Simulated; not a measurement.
Values are calculated unless marked as measured or tabulated.
Task: Sg+, configuration [Rn] 5f14 6d3 7s2. Code: a radial shooting solver on a logarithmic mesh with Libxc functionals. Model: scalar-relativistic Kohn-Sham, r2SCAN, spin-unpolarised, spherical densities, finite nucleus; meta-GGA in the generalised Kohn-Sham scheme; Fermi nuclear charge, rms radius 5.97 fm (estimated from 0.836 A^(1/3) + 0.57 fm). Some entries of the table are withheld. Estimate them.

orbital  occ.  eigenvalue (eV)  <r> (bohr)
1s          2        -165879.7     0.01087
2s          2        -32929.97     0.04557
2p          6        -25665.44     0.04465
3s          2        -8706.110      0.1183
3p          6        -6745.301      0.1262
3d         10        -5407.362      0.1160
4s          2        -2417.961      0.2529
4p          6              (1)      0.2792
4d         10        -1268.115      0.2884
4f         14              (2)      0.2763
5s          2        -594.3579      0.5077
5p          6        -387.5960      0.5803
5d         10        -206.3253      0.6620
6s          2        -101.5427       1.083
6p          6         -50.5901       1.366
5f         14         -39.6736      0.8603
7s          2         -14.3764       2.792
6d          3         -11.8719       2.148

Result: 
(1) 4p eigenvalue (eV): -1780.397
(2) 4f eigenvalue (eV): -771.4977

Time and hardware: the run behind this took 0.24 s of wall time on one thread (processor not recorded).
